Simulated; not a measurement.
Reactions of `C=C[SiH2]N[SiH](Cl)Cl`.

Isolated molecules relaxed with PBE0-D4/def2-TZVP; ΔE leaves out vibrations. CCSD(T)/CBS is the MP2 limit (def2-TZVPP, def2-QZVPP) plus CCSD(T) − MP2 in def2-TZVPP, frozen cores. This one scheme is used for every species. Elements past krypton have def2 core potentials. For Ge, Sn outer-core shells are correlated without core-valence functions, which leaves a few kJ/mol of doubt a bond. Scalar relativity is left out up to krypton. One conformer a species, not always the lowest.

Question: Order these by ΔE at CCSD(T)/CBS, lowest first. (Estimate.)
A. `C=C[SiH2]N[SiH](Cl)Cl` + `C#C` → `C#C[SiH](Cl)Cl` + `C=C[SiH2]N`
B. `C=C[SiH2]N[SiH](Cl)Cl` + `[OH][GeH3]` → `Cl[SiH](Cl)[O][GeH3]` + `C=C[SiH2]N`
C. `C=C[SiH2]N[SiH](Cl)Cl` + `C[SiH](F)[SnH3]` → `C=C[SiH2][SnH3]` + `C[SiH](F)N[SiH](Cl)Cl`
D. `C=C[SiH2]N[SiH](Cl)Cl` + `S[SiH](Cl)Cl` → `C=C[SiH2]S[SiH](Cl)Cl` + `N[SiH](Cl)Cl`
E. `C=C[SiH2]N[SiH](Cl)Cl` + `S[SiH2]Cl` → `Cl[SiH2]S[SiH](Cl)Cl` + `C=C[SiH2]N`

Answer: B (-52.8 kJ/mol), C (-30.4 kJ/mol), D (-11.5 kJ/mol), E (+17.6 kJ/mol), A (+45.8 kJ/mol).

Largest T1 diagnostic: 0.013, for `C=C[SiH2][SnH3]`.

Wall times of runs on species here: PBE0-D4/def2-TZVP vibrational analysis (8 runs), 6 s to 5.3 min each. They ran on 2 to 4 threads of various AMD EPYC and Intel Xeon processors (where recorded). Some shared hosts; development build.
